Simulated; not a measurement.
**C2H8InNO: which of these isomers lies lowest?**

2 of its isomers, all singlets with charge 0: A = `C[N](C)[InH][OH]`; B = `C[O][In]([CH3])[NH2]`.

Shapes, held fixed at every level: PBE0-D4/def2-TZVP. Flexible molecules stand in one conformer, not always the lowest. Programs: an electronic-structure code.

Electronic energies in kJ/mol, without zero-point or thermal terms.

**Question.** Which isomer should be the most stable, and roughly by how much?

**Answer.** B < A in rising energy, over a span of 35 kJ/mol, by CCSD(T)/def2-TZVPP. All levels agree on that. The B − A difference spans -39.5 to -19.1 kJ/mol over the levels. For atoms past krypton def2 sets carry core potentials with scalar relativity. Outer-core shells of In are correlated in most correlated rows, in sets that cover them unevenly.

| level | kind | B − A |
| --- | --- | --- |
| HF/def2-TZVPP | Hartree–Fock | -39.5 |
| r2SCAN-D4/def2-TZVPP | meta-GGA | -34.7 |
| BHLYP-D4/def2-TZVPP | global hybrid | -34.9 |
| wB97X-V/def2-TZVPP | range-separated hybrid | -32.9 |
| MP2/def2-SVP | perturbation theory | -19.1 |
| MP2/def2-TZVPP | perturbation theory | -36.3 |
| CCSD(T)/def2-TZVPP | coupled cluster or CI | -35.1 |

Cost: 12 timed runs behind this (inputs of 13 atoms) took 1.4 s to 2.6 min of wall time each (median 8.5 s), on one NVIDIA H100 GPU, with 2 threads of AMD EPYC 7R13. The hosts and some GPUs were shared, so the times are rough. The program was a development build.
